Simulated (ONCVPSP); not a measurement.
## Cutoff test, lutetium, ONCV

Lu, optimised norm-conserving Vanderbilt (ONCV), made with ONCVPSP 4.0.1 (PBE, scalar-relativistic). Core [Kr] 4d10 5s2, reference 4f14 5p6 5d1 6s1.5 6p0.5. Waves: 6s: rc 2.50 bohr, ncon 4, nbas 7, qcut 3 1/bohr, 1 projector; 5p+6p: rc 2.25 bohr, ncon 5, nbas 9, qcut 5.5 1/bohr, 2 projectors; 5d: rc 3.20 bohr, ncon 5, nbas 10, qcut 4.6 1/bohr, 2 projectors, debl 1.2 Ha; 4f: rc 1.20 bohr, ncon 5, nbas 9, qcut 17 1/bohr, 2 projectors, debl 3 Ha. Local part: polynomial inside 0.90 bohr (lpopt 5, dvloc0 0 Ha). Core correction: none.

Problem. For each optimised wave give the share of its norm inside rc, the residual kinetic energy above qcut (Ha) and the cutoffs (Ha) for errors of 10, 1, 0.1 and 0.01 mHa per electron.

Solution.

```csv
wave,norm inside rc,residual KE,10 mHa,1 mHa,0.1 mHa,0.01 mHa
6s,0.188,4.4e-04,1.4,2.6,16.4,20.9
5p,0.940,3.8e-06,7.3,9.4,11.1,13.2
6p,0.030,2.3e-06,4.6,7.0,8.9,11.1
5d,0.687,5.9e-06,5.9,7.7,9.0,10.4
d projector 2,0.290,7.9e-05,7.0,8.8,10.8,27.8
4f,0.888,3.0e-06,101.8,115.7,127.1,136.3
f projector 2,0.058,1.7e-06,93.6,112.0,125.7,136.3
```

The occupied waves need 116 Ha and 127 Ha for 1 and 0.1 mHa. Note: ghosts flagged at negative energy: s at -490.8 eV, s at -74.4 eV; GHOST(+) flagged for p at 70.6 eV, d at 145.1 eV. A true bound ghost makes a file unfit for plane-wave use.

Timing: the ONCVPSP run behind this needed 7.7 s of wall time on one thread (processor not recorded).
